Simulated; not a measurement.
The tantalum ion Ta3+, configuration [Xe] 4f14 5d2 (the NIST ground configuration). All-electron calculation, scalar-relativistic Kohn-Sham, PBE, spin-polarised, spherical densities, point nucleus; open shells are filled with parallel spins first (spin-orbit coupling, left out, can overturn this in heavy ions). Program: a radial shooting solver on a logarithmic mesh with Libxc functionals.

Normalised radial functions P(r) = r R(r), r in bohr:

| r | 5d up | 5d down |
|---|---|---|
| 0.0006895 | 0.0000 | 0.0000 |
| 0.0008027 | 0.0000 | 0.0000 |
| 0.000927 | 0.0000 | 0.0000 |
| 0.001079 | 0.0000 | 0.0000 |
| 0.001256 | 0.0000 | 0.0000 |
| 0.001451 | 0.0000 | 0.0000 |
| 0.001689 | 0.0000 | 0.0000 |
| 0.001966 | 0.0000 | 0.0000 |
| 0.002271 | 0.0000 | 0.0000 |
| 0.002644 | 0.0001 | 0.0001 |
| 0.003078 | 0.0001 | 0.0001 |
| 0.003555 | 0.0001 | 0.0001 |
| 0.004138 | 0.0002 | 0.0002 |
| 0.004817 | 0.0003 | 0.0003 |
| 0.005564 | 0.0005 | 0.0005 |
| 0.006477 | 0.0007 | 0.0007 |
| 0.00754 | 0.0011 | 0.0011 |
| 0.008708 | 0.0016 | 0.0016 |
| 0.01014 | 0.0024 | 0.0024 |
| 0.0118 | 0.0035 | 0.0036 |
| 0.01363 | 0.0051 | 0.0052 |
| 0.01587 | 0.0075 | 0.0076 |
| 0.01847 | 0.0110 | 0.0111 |
| 0.02133 | 0.0156 | 0.0157 |
| 0.02483 | 0.0223 | 0.0225 |
| 0.02891 | 0.0316 | 0.0319 |
| 0.03339 | 0.0434 | 0.0437 |
| 0.03887 | 0.0595 | 0.0600 |
| 0.04525 | 0.0800 | 0.0806 |
| 0.05226 | 0.1036 | 0.1044 |
| 0.06084 | 0.1324 | 0.1335 |
| 0.07083 | 0.1638 | 0.1651 |
| 0.0818 | 0.1931 | 0.1946 |
| 0.09523 | 0.2189 | 0.2206 |
| 0.1109 | 0.2331 | 0.2349 |
| 0.128 | 0.2290 | 0.2307 |
| 0.149 | 0.1990 | 0.2005 |
| 0.1735 | 0.1379 | 0.1389 |
| 0.2004 | 0.0516 | 0.0519 |
| 0.2333 | -0.0618 | -0.0625 |
| 0.2716 | -0.1820 | -0.1836 |
| 0.3136 | -0.2811 | -0.2835 |
| 0.3651 | -0.3457 | -0.3483 |
| 0.4251 | -0.3482 | -0.3505 |
| 0.4909 | -0.2840 | -0.2854 |
| 0.5715 | -0.1500 | -0.1497 |
| 0.6653 | 0.0349 | 0.0371 |
| 0.7684 | 0.2332 | 0.2372 |
| 0.8945 | 0.4393 | 0.4444 |
| 1.041 | 0.6154 | 0.6201 |
| 1.203 | 0.7354 | 0.7380 |
| 1.4 | 0.8004 | 0.7995 |
| 1.63 | 0.7990 | 0.7947 |
| 1.882 | 0.7417 | 0.7367 |
| 2.191 | 0.6355 | 0.6334 |
| 2.551 | 0.5018 | 0.5036 |
| 2.946 | 0.3698 | 0.3724 |
| 3.43 | 0.2432 | 0.2446 |
| 3.993 | 0.1423 | 0.1428 |
| 4.611 | 0.0753 | 0.0759 |
| 5.368 | 0.0328 | 0.0336 |
| 6.249 | 0.0118 | 0.0125 |
| 7.217 | 0.0037 | 0.0041 |
| 8.402 | 0.0008 | 0.0010 |

5d up: eigenvalue -29.856 eV, 2 radial nodes at r = 0.215, 0.648 bohr, <r> = 1.84 bohr, 90 % of the charge inside 2.79 bohr. 5d down (empty): eigenvalue -28.161 eV, 2 radial nodes at r = 0.215, 0.647 bohr, <r> = 1.84 bohr, 90 % of the charge inside 2.80 bohr.

Cost: the run behind this took 0.43 s of wall time on one thread (processor not recorded).
